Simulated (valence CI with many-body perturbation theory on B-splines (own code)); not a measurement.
**Which ion has this spectrum?**

A relativistic CI+MBPT calculation for an atom or ion with 14 electrons gives these levels (× 10³ cm⁻¹):

| J | Parity | E | g |
| --- | --- | --- | --- |
| 0 | even | 0.00 |  |
| 1 | even | 6625.5 | 1.48 |
| 2 | even | 6714.7 | 1.15 |
| 2 | odd | 8451.5 | 1.49 |
| 1 | odd | 8701.5 | 1.04 |
| 2 | odd | 8836.6 | 0.75 |
| 1 | odd | 9320.5 | 0.89 |
| 2 | odd | 10500 | 1.27 |
| 3 | odd | 10520 | 1.09 |
| 1 | even | 10709 | 0.46 |
| 2 | even | 10786 | 1.10 |
| 3 | even | 12326 | 1.33 |
| 2 | even | 12468 | 1.03 |
| 2 | even | 13417 | 1.31 |

The energies are calculated, and their last digits are not significant.

Q: Which is it?
A. Pa77+
B. At71+
C. Ra74+
D. Th76+

A: C. Ra74+, ground level (3s^2 3p1/2^2) J=0.

The calculation behind this took 3 min (wall time) on one thread of Arm Neoverse V2. The host was shared with other jobs, which can slow a run.
